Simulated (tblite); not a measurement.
Species: C8H9NSi.
Geometry (GFN2-xTB, Å), atoms numbered from 1 in this order:
```
atom  x, y, z in Å
C1     3.4863    1.5981    0.2181
C2     2.4040    1.1712    0.5218
Si3    0.7394    0.5048    0.9833
C4     0.6548   -1.3663    0.6185
C5    -0.1275   -1.6281   -0.6800
C6    -1.4917   -1.0255   -0.6158
C7    -1.6784    0.2817   -0.3932
C8    -2.9806    0.8138   -0.2935
N9    -4.0288    1.2735   -0.2054
C10   -0.5424    1.2444   -0.2308
H11    4.4333    1.9729   -0.0474
H12    0.4112    0.8202    2.3778
H13    0.1577   -1.8911    1.4356
H14    1.6499   -1.8012    0.5272
H15    0.4262   -1.1864   -1.5154
H16   -0.2016   -2.7020   -0.8615
H17   -2.3448   -1.6786   -0.7353
H18   -0.0640    1.3910   -1.2030
H19   -0.9128    2.2167    0.0916
```

Computed values, GFN2-xTB/tblite, gas phase, harmonic and unscaled. This tight-binding method is rough: wavenumbers can miss measured ones by several per cent, in bad cases by 10 to 20. Modes of hydrogen on silicon can be 10 to 20 % off. One conformer, not necessarily the lowest.

Harmonic wavenumbers (cm⁻¹): 40.1, 70.1, 100.4, 138.1, 164.3, 221.4, 254.0, 276.7, 307.9, 330.7, 403.1, 516.9, 548.5, 564.3, 596.4, 617.4, 636.3, 679.4, 685.1, 730.0, 748.5, 765.7, 798.8, 817.4, 850.1, 967.6, 988.5, 1082.9, 1101.6, 1140.1, 1163.7, 1188.2, 1245.6, 1280.5, 1302.6, 1330.3, 1458.4, 1478.9, 1489.0, 1658.1, 2206.0, 2231.5, 2364.9, 2930.8, 2947.5, 2980.8, 2981.8, 2999.0, 3010.2, 3073.3, 3353.8.

A = 2172, B = 706.6, C = 586.0 MHz; mass 147.050 u (most abundant isotopes); point group C1, symmetry number 1.

Q: What is the zero-point energy?

A: Half the sum of the wavenumbers: 30909 cm⁻¹ = 369.75 kJ/mol.

Q: Entropy at 350 K, 1 bar (ideal gas, RRHO, classical rotation)?

A: Translation 174.43, rotation 128.60, vibration 161.42: S = 464.5 J/(mol K).

Q: And Cp and H(350 K) − H(0)?

A: Cp = 202.32 J/(mol K), of which vibrations give 169.06 (their classical limit is 51 R = 424.0); H(350 K) − H(0) = 41.51 kJ/mol without the zero-point energy, 29.87 from vibrations.

Q: What must be added to the electronic energy to get the Gibbs energy at 350 K and 1 bar?

A: ZPE + [H(350 K) − H(0)] − T·S = 369.75 + 41.51 − 162.56 = 248.70 kJ/mol.

Q: Blend soft modes into free rotors: weight 1/[1 + (100 cm⁻¹/ν̃)⁴] for the oscillator and the rest for a rotor with moment μB/(μ + B), μ = h/(8π²ν), B = 10⁻⁴⁴ kg m². What vibrational entropy results?

A: 148.95 J/(mol K) in place of 161.42, which changes −T·S at 350 K by +4.36 kJ/mol.

Q: Which modes carry the vibrational entropy at 350 K?

A: 40.1 cm⁻¹: 23.31; 70.1 cm⁻¹: 18.69; 100.4 cm⁻¹: 15.73; 138.1 cm⁻¹: 13.13; 164.3 cm⁻¹: 11.73; 221.4 cm⁻¹: 9.38 J/(mol K); the other 45 give 69.45 together.

Hindered rotation and anharmonicity are outside this model. Other conformers, if any are populated, would add a mixing term that is left out. The structure is chiral; the term R ln 2 for an equal mix with its mirror image is left out.

Run time: the GFN2-xTB harmonic vibrations run behind this (19 atoms in its input) needed 1.5 s (wall time) on one thread of Arm Neoverse N1. The host was shared with other jobs.
